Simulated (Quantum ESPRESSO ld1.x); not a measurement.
The numbers below are computed, except where a source is named.
Po XXVI, 59 electrons, occupied as [Kr] 4d10 4f13 (the NIST ground configuration). Level of theory: Dirac Kohn-Sham, BLYP, spin-unpolarised, spherical densities, point nucleus; open shells are shared between the two j in proportion to 2j + 1 (ld1.x of Quantum ESPRESSO 7.5).

Spin-orbit splittings of the eigenvalues, e(l+1/2) - e(l-1/2), with zeta = 2 splitting/(2l+1) and mean radii in bohr:

| shell | occ. | splitting (eV) | zeta (eV) | <r> j=l-1/2 | <r> j=l+1/2 |
|---|---|---|---|---|---|
| 2p | 6 | 2460 | 1640 | 0.05289 | 0.06205 |
| 3p | 6 | 554.2 | 369.5 | 0.1584 | 0.1751 |
| 3d | 10 | 117.2 | 46.90 | 0.1517 | 0.1568 |
| 4p | 6 | 141.5 | 94.32 | 0.3658 | 0.3985 |
| 4d | 10 | 27.04 | 10.82 | 0.3974 | 0.4072 |
| 4f | 13 | 6.740 | 1.926 | 0.3988 | 0.4034 |

The calculation behind this took 1.2 s of wall time on one thread (processor not recorded).
